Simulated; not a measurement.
Two isomers of C2H8O2Si: A = `C[SiH2]C(O)O`, B = `CO[SiH2]OC`.

Computed with an electronic-structure code on PBE0-D4/def2-TZVP structures; ΔE is electronic, products minus reactants. CCSD(T)/CBS is the MP2 limit (def2-TZVPP, def2-QZVPP) plus CCSD(T) − MP2 in def2-TZVPP, frozen cores. Functionals use def2-TZVPP. B3LYP here is the variant with VWN-RPA as its local correlation; programs differ in this. Each species was taken in one conformer, which may not be the lowest.

(1) Which is lower in electronic energy at CCSD(T)/CBS, and by how much? (Best estimate.)

(2) Give E(B) − E(A) in kJ/mol with PBE0-D4, MP2/def2-TZVPP, HF/def2-TZVPP, r2SCAN-D4, ωB97M-V, B3LYP, CCSD/def2-TZVPP. (Estimate.)

Largest T1 diagnostic: 0.011.

Results:

(1) Computed: B, by 173.0 kJ/mol.

(2) The program gave: PBE0-D4 -156.2, MP2/def2-TZVPP -177.3, HF/def2-TZVPP -209.8, r2SCAN-D4 -166.0, ωB97M-V -167.9, B3LYP -178.0, CCSD/def2-TZVPP -178.3. None reverses the order clearly.

From PBE to PBE0 (25 % exact exchange), in def2-TZVPP and without D4, E(B) − E(A) moves by −9.7 kJ/mol. In def2-TZVPP, CCSD(T) changes the Hartree–Fock value by +36.6 kJ/mol (the triples alone add +5.1 kJ/mol) and MP2 changes it by +32.4 kJ/mol.

Wall-clock times of runs on species here (13 atoms): PBE0-D4/def2-TZVPP single point (2 runs), 2.5 to 3.3 s each; PBE0-D4/def2-TZVP vibrational analysis, 3.4 min. They ran on 4 threads of Intel Xeon Platinum 8259CL or Intel Xeon Platinum 8488C. The hosts were shared with other jobs. The program was a development build.
